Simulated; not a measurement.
Reaction (isomerisation): `O=CCC(F)(F)F` → `FC[C@@]1(F)O[C@H]1F`

Isolated molecules relaxed with PBE0-D4/def2-TZVP; ΔE leaves out vibrations. CCSD(T)/CBS is the MP2 limit (def2-TZVPP, def2-QZVPP) plus CCSD(T) − MP2 in def2-TZVPP, frozen cores. DFT in def2-TZVPP. One conformer a species, not always the lowest.

| species | revPBE energy (Eh) |
| --- | --- |
| `O=CCC(F)(F)F` | -490.92952 |
| `FC[C@@]1(F)O[C@H]1F` | -490.88209 |

Work out ΔE.

ΔE = (-490.88209) − (-490.92952) = 0.04743 Eh = +124.5 kJ/mol. CCSD(T)/CBS gives +139.4 kJ/mol.

What do rigid-rotor, harmonic-oscillator terms from PBE0-D4/def2-TZVP frequencies (298.15 K, 1 bar) make of the CCSD(T)/CBS value? (Estimate.)

The calculation gave: ΔZPE = +4.3 kJ/mol, ΔH = +142.4 kJ/mol, ΔS = -14 J/(mol·K), ΔG = +146.4 kJ/mol.

Largest T1 diagnostic among the species: 0.013.

In def2-TZVPP, CCSD(T) changes the Hartree–Fock value by −19.3 kJ/mol (the triples alone add −1.2 kJ/mol) and MP2 changes it by −21.1 kJ/mol. From BLYP to BHLYP (50 % exact exchange), in def2-TZVPP and without D4, ΔE moves by +6.9 kJ/mol. At CCSD(T), def2-SVP lies +21.1 kJ/mol from the extrapolated value and def2-TZVPP +2.2 kJ/mol.

Wall times of runs on species here (10 atoms): PBE0-D4/def2-TZVPP single point (2 runs), 2.5 to 8.1 s each; CCSD(T)/def2-TZVPP single point (2 runs), 5.2 to 7.5 min each. They ran on 4 threads of Arm Neoverse V2 or Intel Xeon at 2.5 GHz. The hosts were shared, and the program was a development build.
